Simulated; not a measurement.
trans-[CoCl2(en)2]+ (C4H16Cl2CoN4⁺). The state is a singlet with charge 1. Geometry r2SCAN-D4/def2-SVP, basis def2-TZVP.

| run | HOMO (eV) | LUMO (eV) |
| --- | --- | --- |
| A | -9.56 | -6.87 |
| B | -10.40 | -6.46 |
| C | -9.96 | -6.79 |
| D | -8.98 | -6.94 |
| E | -11.14 | -5.90 |

Single mean-field runs in def2-TZVP are fitted with def2-universal-jkfit.

Question: The runs used B97M-V, PBE, PBE0, r2SCAN, r2SCANh. Estimate which is which.

Answer: A r2SCAN (0 % exact exchange); B r2SCANh (10 % exact exchange); C B97M-V (0 % exact exchange); D PBE (0 % exact exchange); E PBE0 (25 % exact exchange). Exact exchange lowers occupied and raises empty levels; among semilocal functionals meta-GGAs tend to open the gap a little, and such runs are hard to tell apart. The gap grows from 2.04 eV (PBE) to 5.25 eV (PBE0). The restricted singlet is unstable towards broken spin symmetry in Hartree–Fock (as tested in another run); at r2SCAN-D4/def2-TZVP, r2SCANh-D4/def2-TZVP, B97M-V/def2-TZVP, PBE-D4/def2-TZVP and others this wasn't settled.

Timing: 5 timed runs behind this (inputs of 27 atoms) took 2.3 to 6 s of wall time each (median 3.1 s), on one NVIDIA H100 GPU, with 2 threads of AMD EPYC 7R13. The hosts and some GPUs were shared with other jobs. The program was a development build.
